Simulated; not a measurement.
Species: the iron ion Fe3+. Configuration: [Ar] 3d5 (the NIST ground configuration).

All-electron calculation, non-relativistic Kohn-Sham, r2SCAN, spin-polarised, spherical densities, point nucleus; open shells are filled with parallel spins first; meta-GGA in the generalised Kohn-Sham scheme. Program: a radial shooting solver on a logarithmic mesh with Libxc functionals.

Energy parts (Ry):
part                       energy
total                 -2523.27929
kinetic                2521.48135
electron-nucleus      -5941.62392
Hartree                1006.29997
exchange-correlation   -109.43668

Orbitals (lengths in bohr, moments of r in powers of bohr):
\begin{tabular}{lrrr}
orbital & occ. & eigenvalue (Ry) & <1/r> \\ \hline
1s up & 1 & -514.0516 & 25.51 \\
1s down & 1 & -514.0543 & 25.51 \\
2s up & 1 & -62.76706 & 5.474 \\
2s down & 1 & -62.50423 & 5.490 \\
2p up & 3 & -54.40975 & 5.411 \\
2p down & 3 & -54.21323 & 5.426 \\
3s up & 1 & -9.91688 & 1.739 \\
3s down & 1 & -9.34856 & 1.721 \\
3p up & 3 & -7.42590 & 1.619 \\
3p down & 3 & -6.85793 & 1.599 \\
3d up & 5 & -3.38015 & 1.330 \\
3d down & 0 & -2.81002 & 1.298 \\
\end{tabular}

The highest occupied level is 3d up at -45.989 eV. Virial ratio -V/T = 2.00071. The density falls to 0.001 e/bohr^3 at r = 2.68 bohr. The spin density at the nucleus is -0.942 e/bohr^3 (1s 0.028, 2s -2.928, 3s 1.958), a Fermi contact field of -49.4 T. For comparison, the ionisation energy in NIST's Atomic Spectra Database is 54.91 eV (measured). In exact Kohn-Sham theory the highest level is minus the ionisation energy, but local and semilocal functionals leave it too shallow, through self-interaction and a potential that decays too fast; potentials with the right tail come closer. The electron density at the nucleus is 1.191e+04 e/bohr^3.

Cost: the run behind this needed 0.16 s of wall time on one thread (processor not recorded).
